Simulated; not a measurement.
A series at Si: from `F[SiH2]C[SiH3]`, ligands are replaced one by one, each step taking up H₂O and setting free H₂; n counts the steps. PBE0-D4/def2-TZVP geometries. Each molecule was computed in one conformer, which needn't be the lowest.

| n | molecule | HOMO energy, ωB97M-V/def2-TZVPP (eV) |
| --- | --- | --- |
| 0 | `F[SiH2]C[SiH3]` | ? |
| 1 | `O[SiH](F)C[SiH3]` | -10.97 |
| 2 | `O[SiH2]C[SiH](O)F` | -10.82 |
| 3 | `O[SiH](O)C[SiH](O)F` | -10.78 |

Task: By hand: fit a straight line y = ȳ + b (n − n̄) to the 3 given rows and predict n = 0.

Result: n̄ = 2.000, ȳ = -10.857; Σ(n − n̄)(y − ȳ) = 0.190, Σ(n − n̄)² = 2.000, so b = 0.095 eV a step. Prediction: -10.857 + (0.095) × (-2.000) = -11.05 eV.

Task: By hand: compare with the computed value, -11.10 eV, and give the steps along the whole series.

Result: The line misses by -0.05 eV (computed minus predicted). Steps: 0.13, 0.15, 0.04 eV.

The steps differ by up to 0.11 eV without a steady trend. The highest orbital can change its character along such a series. The miss is 15.6 % of the series' range.

Wall times of runs on species here: PBE0-D4/def2-TZVP relaxation (4 runs), 26 to 72 s each. They ran on 2 to 4 threads of various AMD EPYC and Arm Neoverse processors, plus one NVIDIA H100 GPU for 2 of the runs. Shared hosts and GPUs; development build.
